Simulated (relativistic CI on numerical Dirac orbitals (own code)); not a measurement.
# Electric-dipole transitions in Sg LXXXVII

Computed by Dirac-Coulomb-Breit CI, separate exchange-only KLI orbitals for each configuration, model QED (radiative potential, 1s self-energy scaled to tabulated hydrogen-like ionisation energies), unscaled Slater integrals (own radial code, finite nucleus).

CI space (outside the closed core [Ne]): 3s²3p⁶3d², 3s²3p⁵3d³, 3s3p⁶3d³, 3s²3p⁶3d4s, 3s²3p⁶3d4p, 3s²3p⁶3d4d, 3s²3p⁵3d²4s, 3s²3p⁶3d4f, 3s²3p⁵3d²4p, 3s²3p⁶4s², 3s²3p⁵3d²4d, 3p⁶3d⁴, 3p⁵3d⁵, 3p⁵3d⁴4s. Double excitations out of closed p, d and f shells are left out; levels of such configurations are missing from the list, as are those of other unlisted configurations, and high levels can miss mixing partners. These lack a partner that the ground configuration has and come out too high: 3s²3p⁵3d²4p, 3s²3p⁵3d²4d.

```csv
λ vac (Å),Lower,Upper,A (s⁻¹),E lower (10³ cm⁻¹),E upper (10³ cm⁻¹)
2.4477,3s²3p⁶3d² ³F2 [1],3s²3p⁵3d²4s ³G°3 [171],2.08e+14,0.0,40854.7
2.4488,3s²3p⁶3d² ³F2 [1],3s²3p⁵3d²4s ³F°2 [170],1.86e+14,0.0,40837.2
2.4499,3s²3p⁶3d² ³F3 [3],3s²3p⁵3d²4s ³G°4 [190],1.64e+14,3193.8,44011.7
2.4539,3s²3p⁶3d² ¹G4 [5],3s²3p⁵3d²4s ¹H°5 [197],1.55e+14,3365.1,44115.8
4.6892,3s²3p⁶3d² ³F2 [1],3s²3p⁵3d³ ³D°1 [83],1.20e+14,0.0,21325.4
4.7147,3s²3p⁶3d² ³F3 [3],3s²3p⁵3d³ ³F°3 [93],4.76e+13,3193.8,24404.1
4.7190,3s²3p⁶3d² ¹G4 [5],3s²3p⁵3d³ ¹F°3 [97],9.28e+13,3365.1,24556.0
4.7339,3s²3p⁶3d² ³F3 [3],3s²3p⁵3d³ ³D°2 [92],9.00e+13,3193.8,24318.1
4.7415,3s²3p⁶3d² ¹G4 [5],3s²3p⁵3d³ ¹G°4 [94],1.07e+14,3365.1,24455.6
4.7448,3s²3p⁶3d² ³P2 [4],3s²3p⁵3d³ ³F°3 [93],5.29e+13,3328.5,24404.1
4.7571,3s²3p⁶3d² ³F4 [11],3s²3p⁵3d³ ³G°5 [120],8.27e+13,6486.7,27507.8
4.7580,3s²3p⁶3d² ³F4 [11],3s²3p⁵3d³ ³F°4 [119],8.25e+13,6486.7,27504.0
4.8014,3s²3p⁶3d² ³F2 [1],3s²3p⁵3d³ ³F°2 [82],6.76e+13,0.0,20827.5
4.8952,3s²3p⁵3d³ ³H°6 [16],3s3p⁶3d³ ³G5 [111],9.13e+13,6787.1,27215.2
4.9107,3s²3p⁵3d³ ³F°3 [9],3s3p⁶3d³ ³D2 [91],1.07e+14,3708.8,24072.5
4.9176,3s²3p⁵3d³ ⁵G°4 [14],3s3p⁶3d³ ⁵F3 [102],8.12e+13,6718.2,27053.3
13.418,3s²3p⁶3d² ¹G4 [5],3s²3p⁵3d³ ¹F°3 [67],7.31e+12,3365.1,10817.7
13.543,3s²3p⁶3d² ³F2 [1],3s²3p⁵3d³ ³F°2 [33],6.16e+12,0.0,7383.6
13.586,3s²3p⁶3d² ¹G4 [5],3s²3p⁵3d³ ¹G°4 [65],7.60e+12,3365.1,10725.6
13.604,3s²3p⁶3d² ³F2 [1],3s²3p⁵3d³ ³G°3 [31],6.33e+12,0.0,7350.5
```

Terms are leading LS components. Brackets give the number of a level in order of energy, since labels repeat. The list gives strong lines, with weight on those to low levels, without lines whose two gauges differ by over a factor of 2.5, among the lowest 200 of 1552 levels, so that lines to higher ones, which can be the strongest, are missing. Levels whose partners in the same complex of configurations lie outside the list can be far off, and so can their lines. Rates are taken at the computed energies, electric ones in the length gauge.

At this charge energies of transitions that change n are usually good to better than 1 %, and those within a shell (Δn = 0) to a few per cent.

LS names give the leading component of a level, which can be under half, so a name can repeat, a term be missing and a line seem to break the LS rules.

Timing: the calculation behind this took 0.72 s on one thread of Intel Xeon 6975P-C (Granite Rapids). The host was shared, so the time is rough.
